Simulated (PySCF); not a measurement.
## Structure from 2D NMR

Compound of formula C5H9Cl3Si. Correlations simulated from computed shifts and the bond graph:

HSQC (one-bond C–H):
```csv
δH,δC
7.11,83.3
4.22,48.7
2.19,22.6
```

HMBC (two and three bonds, from the bond graph):
```csv
δH,δC
7.11,"163.5, 134.5, 22.6"
4.27,"163.5, 134.5, 48.7"
4.22,"163.5, 134.5"
2.19,"163.5, 134.5, 83.3"
```

Carbons without hydrogens: δ 163.5, 134.5.

[PySCF 2.14: shieldings: GIAO PBE0/pcSseg-1; GFN2-xTB structure; one computed conformer; no solvent model; equivalent nuclei averaged; non-relativistic Hamiltonian]

Chemical shifts δ = σref − σ; 1H (σ = 31.72 ppm), 13C (σ = 186.93 ppm) vs TMS, all at this level.

Exchangeable hydrogens are left out of these lists.

Task: Assemble the structure.

Result: `C/C(=C(\[SiH3])CCl)C(Cl)Cl`.

Atom-mapped SMILES (the numbers label the heavy atoms): `[CH3:1]/[C:2](=[C:3](\[SiH3:4])[CH2:5][Cl:6])[CH:7]([Cl:8])[Cl:9]`. Each H is labelled by its parent atom.

- δC 163.5 is C2, a fully substituted alkene carbon.
- δC 134.5 is C3, a fully substituted alkene carbon.
- δC 83.3 is C7, an allylic sp3 CH bonded to 2 Cl (δH 7.11).
- δC 48.7 is C5, an allylic sp3 CH2 bonded to Cl (δH 4.22).
- δC 22.6 is C1, an allylic methyl carbon (δH 2.19).
- HMBC from δH 7.11 reaches the proton-free carbons C2, C3.
- HMBC from δH 4.27 reaches the proton-free carbons C2, C3.
- HMBC from δH 4.22 reaches the proton-free carbons C2, C3.
- HMBC from δH 2.19 reaches the proton-free carbons C2, C3.

This is the structure that produced the data.

Carbons that carry Cl, above all several Cl atoms, come out too deshielded, partly because spin–orbit coupling is missing. Shifts are as computed. Against solution values, carbons near 30 ppm lie about +3 ppm off and those near 130 ppm about +5 ppm; carbons on Cl a further +6 ppm. Of 1309 compounds with measured shifts, 239 miss one by over three times the rms of a fit or turn the order of signals round; such compounds aren't used in these exercises.

Run time: the PBE0/pcSseg-1 NMR shielding run behind this (18 atoms in its input) took 93 s on one thread of Arm Neoverse N1, with a peak memory of 0.95 GiB. The host was shared with other jobs, which can slow a run.
